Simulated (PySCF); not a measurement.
Calculation: TPSSh-D3(BJ)/def2-TZVP // PBE-D3(BJ)/def2-SVP run with PySCF. All species are isolated molecules in the gas phase. One relaxed conformer stands for a flexible species; it need not be the lowest. 

Reference species: [Ti(CH3)2(Br)2] (neutral, multiplicity 1).

| Quantity | Result |
|---|---|
| charge on the central atom (Mulliken) | 0.97 e |
| LUMO | -3.23 eV |

Changed species: [Ti(CH3)3(Br)] (1 of 4 CH3 replaced by Br; the reference has 2 of 4 CH3 replaced by Br).

Q: Predict the effect on the charge on the central atom (Mulliken) and LUMO.

A: the charge on the central atom (Mulliken) rises by 0.08 e, to 1.05 e; the LUMO increases by 0.55 eV, to -2.68 eV.
